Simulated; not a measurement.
The same path of F3GeH3Si + H2 (10 atoms, charge 0, multiplicity 1) was run twice with different band settings. Lost on the way: Ge1–Si2, H6–H7. Made: Ge1–H7, Si2–H6.

Level of theory: RKS PBE-D4/def2-SVP.

Relaxed end points:

```xyz
10
Properties=species:S:1:pos:R:3
Ge -1.098 -0.746 0.207
Si -0.001 1.376 0.091
F -0.067 -2.101 -0.203
F -1.723 -1.130 1.791
F -2.463 -0.888 -0.870
H 2.685 -0.675 -0.654
H 2.081 -1.147 -0.576
H 1.107 1.364 1.099
H 0.513 1.536 -1.306
H -1.033 2.412 0.421
```

```xyz
10
Properties=species:S:1:pos:R:3
Ge -0.521 -1.903 -0.112
Si 0.600 1.899 0.086
F -1.517 -3.240 -0.582
F -0.674 -1.760 1.607
F -1.270 -0.491 -0.801
H 1.037 0.591 0.694
H 0.930 -2.080 -0.569
H 1.536 2.972 0.565
H 0.678 1.800 -1.410
H -0.800 2.211 0.523
```

Common settings: movable images 7; climbing image yes; spring 5.0 eV/Å²; optimiser quadratic models (default); start path through a guess of the saddle point; iteration limit 60; end points relaxed.

| run | force threshold |
| --- | --- |
| 1 | 0.05 eV/Å |
| 2 | 0.2 eV/Å |

Q: What does each run give, and how far can it be trusted?

A: Run 1: converged after 37 iterations, highest image 3.061 eV above the first end. Neighbouring images differ by up to 2.5 eV, so the band resolves the path poorly. A vibrational analysis at the climbing image gives one clearly imaginary mode, 1574i cm⁻¹: a first-order saddle point.
Run 2: converged after 23 iterations, highest image 3.064 eV above the first end. The threshold of 0.2 eV/Å is loose, so the images may lie well off the minimum-energy path. Neighbouring images differ by up to 2.6 eV, so the band resolves the path poorly. The order of the stationary point at the top wasn't checked.
The orbitals stay closed-shell, which can raise the energy where a bond breaks towards radicals; this wasn't checked here.

Wall-clock times: PBE-D4/def2-SVP relaxation (2 runs, 10 atoms), 25 to 28 s each; PBE-D4/def2-SVP vibrational analysis, 49 s; PBE-D4/def2-SVP path search (2 runs, 10 atoms), 3.2 to 5 min each. They ran on 2 threads of Intel Xeon 6975P-C (Granite Rapids). Launch command: `dft run input.yaml --threads 2 --pin off --max-ram 3072MiB --backend cpu --events-out ev --progress --plain --runs-dir out`. Each time covers all that its run computed. The hosts were shared, and the program was a development build.
